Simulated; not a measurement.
Task: Valence configurations of Cm II (all share [Rn]). All-electron calculation, scalar-relativistic Kohn-Sham, PBE, spin-polarised, spherical densities, finite nucleus; open shells are filled with parallel spins first (spin-orbit coupling, left out, can overturn this in heavy ions); Fermi nuclear charge, rms radius 5.8153 fm. Program: a radial shooting solver on a logarithmic mesh with Libxc functionals. Order these by energy: 5f6 6d1 7s2; 5f8 6d1; 5f5 7s2 7p2; 5f5 7s1 7p3; 5f3 6d2 7s2 7p2; 5f7 6d1 7s1; 5f7 7s2; 5f5 6d2 7s2; 5f4 7s2 7p3; 5f6.5 6d0.5 7s2.

Result: From the lowest, in eV above it: 5f7 7s2 0.000; 5f7 6d1 7s1 0.641; 5f8 6d1 2.063; 5f6.5 6d0.5 7s2 3.846; 5f6 6d1 7s2 8.360; 5f5 6d2 7s2 19.448; 5f5 7s2 7p2 31.551; 5f5 7s1 7p3 36.065; 5f4 7s2 7p3 56.302; 5f3 6d2 7s2 7p2 66.822. NIST lists [Rn] 5f7 7s2 as the ground configuration; this level of theory agrees among the configurations tried. The energies are those of spherical high-spin densities, not of single terms.

Timing: 10 timed runs behind this took 0.33 to 0.39 s of wall time each (median 0.36 s), on one thread (processor not recorded).
